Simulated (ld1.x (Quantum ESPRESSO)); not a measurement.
**Pseudopotential generation for Hf (Z = 72): TM, LDA (PZ), fully relativistic.**

```json
{
  "Element": "Hf",
  "Generator": "ld1.x (Quantum ESPRESSO) 7.5",
  "Type": "norm-conserving Troullier–Martins (Kleinman–Bylander form)",
  "Functional": "LDA (PZ)",
  "Relativity": "fully relativistic",
  "Frozen core": "[Xe] 4f14",
  "Valence charge": "4",
  "Reference configuration": "5d2 6s1.75 6p0 (charge +0.25)",
  "Partial waves": "6s (bound): rc 3.10 bohr; 6p (bound, empty): rc 2.90 bohr; 5f channel at 0.4 Ry: rc 2.40 bohr; 5d (bound): rc 2.90 bohr",
  "Local potential": "the d channel",
  "Core correction": "a·sin(br)/r model core, default radius (core density twice the valence density)"
}
```

Open shells are filled in proportion to 2j + 1 (rel_dist='average').

Q: Does the generator finish with these settings?

A: Yes, a potential is produced.

Q: Estimate the cutoffs (Ry, on a coarse ladder) from which the occupation-weighted sum of valence levels, in a spherical-Bessel basis at the reference potential, stays within 10 and 1 mRy of its value at 400 Ry.

A: 18 Ry and 25 Ry.

Q: Does the potential have ghost states?

A: Ghost states, extra bound levels that the all-electron valence spectrum of the same l lacks: s at -26.4 eV, p3/2 at -1.90 eV. A true bound ghost makes a file unfit for plane-wave use. The logarithmic derivative shows an extra or strongly shifted pseudo pole above the reference energy (p1/2 near 0.30 Ry).

Q: Which valence shell sets the plane-wave cutoff?

A: 5d: its level needs 21 Ry to come within 1 mRy, against 12 Ry for 6s.

Q: Tests: 5d2 6s2 6p0; 5d2 6s1 6p0; 5d2 6s0 6p0; 5d2 6s1.5 6p0; 5d1 6s0 6p0; 5d2.5 6s1.5 6p0; 5d3 6s1 6p0. Which has the largest error in its energy relative to the reference configuration, and how large is it?

A: 5d1 6s0 6p0, with -231 meV (all-electron minus pseudo) on +43.30 eV.

Run time: the calculation behind this took 2.3 s on one thread (processor not recorded).
